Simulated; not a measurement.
Isomers of C₂H₆GeSi, relaxed with PBE0-D4/def2-TZVP; electronic energies, one conformer each and not always the lowest. Functionals use def2-TZVPP; CBS adds triple-zeta CCSD(T) − MP2 to the MP2 limit of def2-TZVPP and def2-QZVPP.

Outer-core shells of Ge are correlated without core-valence functions. Scalar relativity is left out up to krypton. Spin–orbit coupling is left out.

**Question.** Order them by energy at frozen-core CCSD(T)/CBS, lowest first. (Best estimate.)
A. `C#C[SiH2][GeH3]`
B. `C#[C][GeH2][SiH3]`
C. `C=[C]1[SiH2][GeH2]1`
D. `[SiH3][C]1=[CH][GeH2]1`
E. `C1=[CH][GeH2][SiH2]1`

**Answer.** E (0.0 kJ/mol), A (51.6 kJ/mol), B (69.3 kJ/mol), C (98.2 kJ/mol), D (116.1 kJ/mol).

**Question.** How do B3LYP, PBE-D4, PBE0-D4, r2SCAN-D4 place them (kJ/mol, against `C1=[CH][GeH2][SiH2]1`)? (Estimate.)

**Answer.** The calculation gave: 
```json
{"isomer": "`C#C[SiH2][GeH3]`", "B3LYP": "40.6", "PBE-D4": "66.1", "PBE0-D4": "71.4", "r2SCAN-D4": "56.9"}
{"isomer": "`[SiH3][C]1=[CH][GeH2]1`", "B3LYP": "115.3", "PBE-D4": "123.0", "PBE0-D4": "127.4", "r2SCAN-D4": "117.3"}
{"isomer": "`C#[C][GeH2][SiH3]`", "B3LYP": "61.5", "PBE-D4": "88.0", "PBE0-D4": "92.0", "r2SCAN-D4": "79.7"}
{"isomer": "`C=[C]1[SiH2][GeH2]1`", "B3LYP": "89.4", "PBE-D4": "86.5", "PBE0-D4": "95.5", "r2SCAN-D4": "88.6"}
```

B3LYP here is the variant with VWN-RPA as its local correlation; programs differ in this.

Wall-clock times of runs on species here (10 atoms): PBE-D4/def2-TZVPP single point (5 runs), 1.6 to 3.6 s each; r2SCAN-D4/def2-TZVPP single point (5 runs), 2.8 to 7 s each; MP2/def2-QZVPP single point (5 runs), 16 to 34 s each; CCSD(T)/def2-TZVPP single point (5 runs), 59 s to 3.1 min each. They ran on 4 threads of various Arm Neoverse and Intel Xeon processors. The hosts were shared, and the program was a development build.
